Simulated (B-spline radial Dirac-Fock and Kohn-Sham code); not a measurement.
# Kohn-Sham estimates against Dirac-Fock for the levels of Fm⁸⁴⁺

System: Fm⁸⁴⁺, [Ne] 3s2 3p4.

The density-functional columns are spherical, spin-unpolarised Dirac-Kohn-Sham results without Breit or QED terms: −ε is minus the orbital energy of the initial state and ΔSCF the difference of two total energies. The reference in the last column comes from relaxed Dirac-Fock hole states (ΔSCF) with Breit and QED corrections and a finite nucleus. All numbers are from an atomic code on a B-spline grid, in eV; a selection of levels is shown. The Kohn-Sham columns are given as differences from the reference. For the 1s level of heavy atoms much of the gap between ΔSCF and the reference is the Breit and QED part, -985.7 eV here; for other levels the error of the functional can be larger.

| level | LDA −ε − DF | LDA ΔSCF − DF | Dirac-Fock |
| --- | --- | --- | --- |
| 1s | +36.6 | +997.9 | 150254.1 |
| 2s | -212.2 | +23.4 | 35569.2 |
| 2p1/2 | -112.4 | +185.0 | 34713.6 |
| 3s | -79.2 | +16.0 | 14128.5 |
| 3p | -62.0 | +31.8 | 12749.3 |

Values without a named source are computed, but for edge energies of neutral atoms, which are taken from tables.
